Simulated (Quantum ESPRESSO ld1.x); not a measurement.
Species: Kr+. Configuration: [Ar] 3d10 4s2 4p5.

Method: Dirac Kohn-Sham, BLYP, spin-unpolarised, spherical densities, point nucleus; open shells fill j = l - 1/2 first; computed with ld1.x of Quantum ESPRESSO 7.5.

Energy parts (Ry):
total: -5580.838
kinetic: 5731.532
electron-nucleus: -13454.457
Hartree: 2335.472
exchange-correlation: -193.384

Orbitals (lengths in bohr, moments of r in powers of bohr):
orbital,occ.,eigenvalue (Ry),<r^4>,<1/r>,<r^2>,<r>,small-component weight
1s1/2,2,-1041.37,0.00001385,36.77,0.002318,0.04148,1.71e-02
2s1/2,2,-137.864,0.002721,8.228,0.03965,0.1832,3.39e-03
2p1/2,2,-124.692,0.001862,8.198,0.03038,0.1573,3.39e-03
2p3/2,4,-120.732,0.002023,7.913,0.03182,0.1613,3.30e-03
3s1/2,2,-20.2365,0.1657,2.714,0.3235,0.5303,8.30e-04
3p1/2,2,-15.5875,0.1874,2.599,0.3334,0.5335,7.78e-04
3p3/2,4,-15.0047,0.2023,2.531,0.3465,0.5440,7.56e-04
3d3/2,4,-6.89784,0.3032,2.283,0.3775,0.5534,6.37e-04
3d5/2,6,-6.80194,0.3117,2.265,0.3828,0.5573,6.30e-04
4s1/2,2,-2.48454,11.49,0.8715,2.693,1.536,1.38e-04
4p1/2,2,-1.45829,24.47,0.7333,3.795,1.808,1.01e-04
4p3/2,3,-1.40509,26.64,0.7160,3.958,1.847,9.71e-05
4d3/2,0,-0.27681,721.8,0.3333,19.05,3.953,2.21e-05
4d5/2,0,-0.27516,737.2,0.3310,19.27,3.976,2.18e-05
5s1/2,0,-0.44108,771.6,0.2863,22.53,4.466,1.95e-05

The highest occupied level is 4p3/2 at -19.117 eV. For comparison, the ionisation energy in NIST's Atomic Spectra Database is 24.360 eV (measured). In exact Kohn-Sham theory the highest level is minus the ionisation energy, but local and semilocal functionals leave it too shallow, through self-interaction and a potential that decays too fast; potentials with the right tail come closer.

Beside tabulated values, note that spin-unpolarised runs miss the spin-polarisation part of the exchange energy of open shells.

Run time: the calculation behind this took 0.9 s (wall time) on one thread of Intel Xeon at 2.6 GHz. The host was shared with other jobs.
